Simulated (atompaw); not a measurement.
PBEsol PAW (atompaw) dataset for niobium (Nb), scalar-relativistic all-electron reference.

Input for atompaw 4.2.0.5:

```
Nb 41
GGA-PBESOL scalarrelativistic loggrid 1500 logderivrange -2 5 176
5 5 4 0 0 0
5 0 0.5
5 1 0.5
4 2 4
0 0 0
c
c
c
c
v
c
c
c
v
c
v
2
3.00 2.40 2.65 1.60
y
0.3
n
y
1.45
n
y
0.6
n
custom polynom vanderbiltortho sinc
3 -0.5 troulliermartins
3.00
3.00
3.00
3.00
2.40
2.40
PWSCFOUT
UPFDX 0.0125d0 UPFXMIN -7.d0 UPFZMESH 41.d0
END
```

Command:

```bash
atompaw < Nb.input > Nb.log
```

Output (summary file):

```
Completed calculations for Nb (AE)

 Exchange-correlation type: GGA, Perdew-Burke-Ernzerhof modified (PBEsol)

 Radial integration grid is logarithmic
 r0 =   2.0915511E-04 h =   8.5753594E-03   n =      1500 rmax =   8.0000000E+01

 Scalar relativistic calculation

 AEatom converged in  33 iterations
   nz     =  41.00
   delta  =       1.993299677999E-15

 All Electron Orbital energies:
  n  l      occupancy      energy
  1  0      2.0000000E+00 -1.3815647E+03
  2  0      2.0000000E+00 -1.9329679E+02
  3  0      2.0000000E+00 -3.2269371E+01
  4  0      2.0000000E+00 -4.3360204E+00
  5  0      5.0000000E-01 -3.2625608E-01
  2  1      6.0000000E+00 -1.7263869E+02
  3  1      6.0000000E+00 -2.5518142E+01
  4  1      6.0000000E+00 -2.5828578E+00
  5  1      5.0000000E-01 -1.0605599E-01
  3  2      1.0000000E+01 -1.4473032E+01
  4  2      4.0000000E+00 -2.6773344E-01

 Total energy
   Total                    :    -7634.88591696181265

 ---
 Completed calculations for Nb (SC)

 Exchange-correlation type: GGA, Perdew-Burke-Ernzerhof modified (PBEsol)

 Radial integration grid is logarithmic
 r0 =   2.0915511E-04 h =   8.5753594E-03   n =      1500 rmax =   8.0000000E+01

 Scalar relativistic calculation

 SCatom converged in   2 iterations
   nz     =  41.00
   delta  =       2.785189346930E-17

 Valence Electron Orbital energies:
  n  l      occupancy      energy
   5  0      5.0000000E-01 -3.2625608E-01
   5  1      5.0000000E-01 -1.0605599E-01
   4  2      4.0000000E+00 -2.6773344E-01

 Total energy
   Total                    :    -7634.88591696183994
   Valence                  :     -238.14213779419231

 PAW parameters:
       lmax =            2
         rc =    3.0227674302038152
        irc =         1118
   rc_shape =    2.4186176386918805
    rc_vloc =    2.6578908392218943
    rc_core =    1.6024518515956694
   Vloc: Norm-conserving Troullier-Martins with l= 3;e=  -5.0000E-01
   Projector type: polynomial pseudization + Vanderbilt ortho.
   Sinc^2 compensation charge shape zeroed at   2.4186E+00

 Number of basis functions     6
 No.   n  nodes  l      Energy         Cp coeff         Occ
  1    5    4    0   -0.3262561E+00  0.2413924E+03  0.5000000E+00
  2  999    5    0    0.3000000E+00  0.2125798E+02  0.0000000E+00
  3    5    3    1   -0.1060560E+00  0.2034449E+03  0.5000000E+00
  4  999    4    1    0.1450000E+01  0.1933242E+01  0.0000000E+00
  5    4    1    2   -0.2677334E+00 -0.1890763E+02  0.4000000E+01
  6  999    2    2    0.6000000E+00 -0.3182860E+01  0.0000000E+00

 Eigenvalues of overlap operator (in the basis of projectors):
    1        1.84220171E-01
    2        2.55682722E-01
    3        1.21007609E+00
    4        1.96331603E+02
    5        9.62439130E+02
    6        1.75445885E+03

 Orbital leakage outside PAW augmentation regions
   orb  is_core?  %out_of_sphere
   1 0    T           0.00
   2 0    T          -0.00
   3 0    T           0.00
   4 0    T           0.08
   5 0    F          65.16
   2 1    T           0.00
   3 1    T           0.00
   4 1    T           0.46
   5 1    F          88.51
   3 2    T           0.00
   4 2    F          18.43

 Summary of PAW energies
   Total valence energy     :   -238.14213914422743
   Smooth energy            :     -2.98327637486162
   One center               :   -235.15886276936581
   Smooth kinetic           :      7.28544859588081
   Vloc energy              :     -1.47736451578814
   Smooth exch-corr         :    -12.57010373845685
   One-center xc            :   -220.43481494093729
```

Note: ghost states, extra bound levels that the all-electron valence spectrum of the same l lacks: s at -98.0 eV, p at -32.4 eV. A true bound ghost makes a file unfit for plane-wave use.

The run took about 11 s on one core of a shared server CPU.
